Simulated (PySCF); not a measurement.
## ¹⁷O chemical shifts

[PySCF 2.14: GIAO PBE0/pcSseg-1 shieldings; GFN2-xTB structure; one averaged value for each set of equivalent atoms; non-relativistic Hamiltonian; in vacuum; one conformer]

Shieldings were converted by a linear fit to measured shifts: ¹⁷O (scatter 10.7 ppm rms, 12.2 ppm with the 3 outliers that the fit left out vs liquid water, solution or neat liquid). Occasional misses reach two or three times the rms, and more in compound classes unlike the fitted ones.

Problem. Give the ¹⁷O shifts of `CO[C@@H]1[C@@H]([SiH3])[C@H]1OC=O`, `COC[C@H]1OCC(=O)[SiH2]1`, `COC1=C(OC)S(=O)(=O)C=C1`, `C=C[P@H](=O)CSC`, `C[C@@H]1COC(=O)O[C@@H]1[SiH3]`.

Solution. 
```json
{"compound": "[CH3:1][O:2][C@@H:3]1[C@@H:4]([SiH3:5])[C@H:6]1[O:7][CH:8]=[O:9]", "environment": "O9: ester carbonyl oxygen", "δ (ppm)": "374.3"}
{"compound": "[CH3:1][O:2][C@@H:3]1[C@@H:4]([SiH3:5])[C@H:6]1[O:7][CH:8]=[O:9]", "environment": "O7: ester alkoxy oxygen", "δ (ppm)": "165.1"}
{"compound": "[CH3:1][O:2][C@@H:3]1[C@@H:4]([SiH3:5])[C@H:6]1[O:7][CH:8]=[O:9]", "environment": "O2: ether oxygen", "δ (ppm)": "-4.9"}
{"compound": "[CH3:1][O:2][CH2:3][C@H:4]1[O:5][CH2:6][C:7](=[O:8])[SiH2:9]1", "environment": "O8: carbonyl oxygen", "δ (ppm)": "734.5"}
{"compound": "[CH3:1][O:2][CH2:3][C@H:4]1[O:5][CH2:6][C:7](=[O:8])[SiH2:9]1", "environment": "O5: ether oxygen", "δ (ppm)": "-3.1"}
{"compound": "[CH3:1][O:2][CH2:3][C@H:4]1[O:5][CH2:6][C:7](=[O:8])[SiH2:9]1", "environment": "O2: ether oxygen", "δ (ppm)": "-11.3"}
{"compound": "[CH3:1][O:2][C:3]1=[C:4]([O:5][CH3:6])[S:7](=[O:8])(=[O:9])[CH:10]=[CH:11]1", "environment": "O8/9: S=O oxygen (×2)", "δ (ppm)": "136.7"}
{"compound": "[CH3:1][O:2][C:3]1=[C:4]([O:5][CH3:6])[S:7](=[O:8])(=[O:9])[CH:10]=[CH:11]1", "environment": "O2: ether oxygen", "δ (ppm)": "45.5"}
{"compound": "[CH3:1][O:2][C:3]1=[C:4]([O:5][CH3:6])[S:7](=[O:8])(=[O:9])[CH:10]=[CH:11]1", "environment": "O5: ether oxygen", "δ (ppm)": "25.7"}
{"compound": "C=C[P@H](=O)CSC", "environment": "P=O oxygen", "δ (ppm)": "15.7"}
{"compound": "[CH3:1][C@@H:2]1[CH2:3][O:4][C:5](=[O:6])[O:7][C@@H:8]1[SiH3:9]", "environment": "O6: ester carbonyl oxygen", "δ (ppm)": "264.5"}
{"compound": "[CH3:1][C@@H:2]1[CH2:3][O:4][C:5](=[O:6])[O:7][C@@H:8]1[SiH3:9]", "environment": "O7: ester alkoxy oxygen", "δ (ppm)": "100.6"}
{"compound": "[CH3:1][C@@H:2]1[CH2:3][O:4][C:5](=[O:6])[O:7][C@@H:8]1[SiH3:9]", "environment": "O4: ester alkoxy oxygen", "δ (ppm)": "95.3"}
```

Run times: 5 timed runs behind this (PBE0/pcSseg-1 NMR shielding; inputs of 16 to 19 atoms) needed 64 s to 2.6 min of wall time each (median 73 s), on one thread of various AMD EPYC and Arm Neoverse processors (where recorded). Some hosts were shared, so the times are rough.
